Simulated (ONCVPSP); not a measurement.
# Fr (Z = 87): ONCV pseudisation with PBE, scalar-relativistic reference atom.

ONCVPSP 4.0.1 input, shortened (lines: element, Z, core and valence counts, functional; n l f; lmax; l rc ep ncon nbas qcut; lloc lpopt rc5 dvloc0; l nproj debl; icmod fcfact rcfact), PBE, scalar-relativistic:

```
  Fr 87.00   14    2        4      upf
    1    0    2.00
    2    0    2.00
    2    1    6.00
    3    0    2.00
    3    1    6.00
    3    2   10.00
    4    0    2.00
    4    1    6.00
    4    2   10.00
    4    3   14.00
    5    0    2.00
    5    1    6.00
    5    2   10.00
    6    0    2.00
    6    1    6.00
    7    1    1.00
    2
    0    2.65    0.20    4    8    3.00
    1    3.00    0.00    4    7    5.80
    2    2.60    0.14    4    7    3.20
    4    5    1.65    3.00
    0    2    1.00
    1    2    1.20
    2    2    2.90
    3    1.75    1.25
```

All-electron outer shells of the reference configuration (PBE, scalar-relativistic, ld1.x):

```csv
shell,level (eV),outermost node (bohr),outermost maximum (bohr)
6p,-13.64,1.01,1.93
7p,-1.27,2.77,7.09
```

Q: Does this generation succeed?

A: No. ONCVPSP 4.0.1 stopped with "optimize: ERROR ps0norm > uunorm, code will stop": the continuity conditions at rc already need more norm inside rc than the all-electron wave has, so norm conservation cannot be met. It happened in the s channel.

The ONCVPSP run behind this lasted 0.52 s of wall time on one thread (processor not recorded).
